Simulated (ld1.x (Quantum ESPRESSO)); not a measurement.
## How hard is this K TM potential?

* Element: K
* Generator: ld1.x (Quantum ESPRESSO) 7.5
* Type: norm-conserving Troullier–Martins (Kleinman–Bylander form)
* Functional: PW91
* Relativity: scalar-relativistic
* Frozen core: [Ne]
* Valence charge: 9
* Reference configuration: 3s2 3p6 4s1 4p0
* Partial waves: 3s (bound): rc 2.10 bohr; 3d channel at 0.05 Ry: rc 1.70 bohr; 3p (bound): rc 1.75 bohr
* Local potential: the p channel
* Core correction: none

Occupied shells without a wave of their own: 4s. They enter only through the test configuration that unscreens the potential.

The pseudo-atom Hamiltonian at the reference potential is diagonalised in spherical Bessel functions j_l(qr) that vanish at 20 bohr, with q² up to the cutoff. All-electron valence levels (Ry): 3s -2.6015, 4s -0.1712, 3p -1.3878, 4p -0.0611.

Q: How do the lowest levels (Ry) of each channel move with the cutoff, and are there ghosts?

A:

```json
{"cutoff (Ry)": "8", "s #1": "-2.5915", "s #2": "-0.1767", "d #1": "0.0159", "d #2": "0.1071", "p #1": "-1.0920", "p #2": "-0.0508", "p #3": "0.0590", "f #1": "0.0825", "f #2": "0.2064", "Σ f·Δε (mRy)": "1796.1"}
{"cutoff (Ry)": "10", "s #1": "-2.5923", "s #2": "-0.1776", "d #1": "0.0155", "d #2": "0.1058", "p #1": "-1.2090", "p #2": "-0.0547", "p #3": "0.0555", "f #1": "0.0825", "f #2": "0.2064", "Σ f·Δε (mRy)": "1091.9"}
{"cutoff (Ry)": "12", "s #1": "-2.5931", "s #2": "-0.1779", "d #1": "0.0152", "d #2": "0.1044", "p #1": "-1.2893", "p #2": "-0.0574", "p #3": "0.0532", "f #1": "0.0825", "f #2": "0.2064", "Σ f·Δε (mRy)": "608.1"}
{"cutoff (Ry)": "18", "s #1": "-2.5993", "s #2": "-0.1779", "d #1": "0.0140", "d #2": "0.1003", "p #1": "-1.3743", "p #2": "-0.0604", "p #3": "0.0507", "f #1": "0.0825", "f #2": "0.2064", "Σ f·Δε (mRy)": "85.5"}
{"cutoff (Ry)": "21", "s #1": "-2.6007", "s #2": "-0.1779", "d #1": "0.0135", "d #2": "0.0984", "p #1": "-1.3831", "p #2": "-0.0608", "p #3": "0.0504", "f #1": "0.0825", "f #2": "0.2064", "Σ f·Δε (mRy)": "30.0"}
{"cutoff (Ry)": "25", "s #1": "-2.6012", "s #2": "-0.1779", "d #1": "0.0129", "d #2": "0.0963", "p #1": "-1.3871", "p #2": "-0.0610", "p #3": "0.0503", "f #1": "0.0825", "f #2": "0.2064", "Σ f·Δε (mRy)": "5.1"}
{"cutoff (Ry)": "30", "s #1": "-2.6012", "s #2": "-0.1779", "d #1": "0.0120", "d #2": "0.0928", "p #1": "-1.3876", "p #2": "-0.0610", "p #3": "0.0502", "f #1": "0.0825", "f #2": "0.2064", "Σ f·Δε (mRy)": "2.1"}
{"cutoff (Ry)": "35", "s #1": "-2.6013", "s #2": "-0.1779", "d #1": "0.0110", "d #2": "0.0894", "p #1": "-1.3876", "p #2": "-0.0610", "p #3": "0.0502", "f #1": "0.0825", "f #2": "0.2064", "Σ f·Δε (mRy)": "1.9"}
{"cutoff (Ry)": "45", "s #1": "-2.6015", "s #2": "-0.1779", "d #1": "0.0098", "d #2": "0.0857", "p #1": "-1.3878", "p #2": "-0.0610", "p #3": "0.0502", "f #1": "0.0825", "f #2": "0.2064", "Σ f·Δε (mRy)": "0.5"}
{"cutoff (Ry)": "50", "s #1": "-2.6015", "s #2": "-0.1779", "d #1": "0.0095", "d #2": "0.0848", "p #1": "-1.3878", "p #2": "-0.0610", "p #3": "0.0502", "f #1": "0.0825", "f #2": "0.2064", "Σ f·Δε (mRy)": "0.2"}
{"cutoff (Ry)": "55", "s #1": "-2.6015", "s #2": "-0.1779", "d #1": "0.0094", "d #2": "0.0845", "p #1": "-1.3878", "p #2": "-0.0610", "p #3": "0.0502", "f #1": "0.0825", "f #2": "0.2064", "Σ f·Δε (mRy)": "0.1"}
{"cutoff (Ry)": "400", "s #1": "-2.6015", "s #2": "-0.1779", "d #1": "0.0094", "d #2": "0.0843", "p #1": "-1.3879", "p #2": "-0.0610", "p #3": "0.0502", "f #1": "0.0825", "f #2": "0.2064", "Σ f·Δε (mRy)": "0.0"}
```

Result: no extra level below or beside the all-electron valence levels (s, d, p, f tested); 10 mRy is reached at 25 Ry and 1 mRy at 45 Ry.

Time and hardware: the run behind this took 4 s on one thread (processor not recorded).
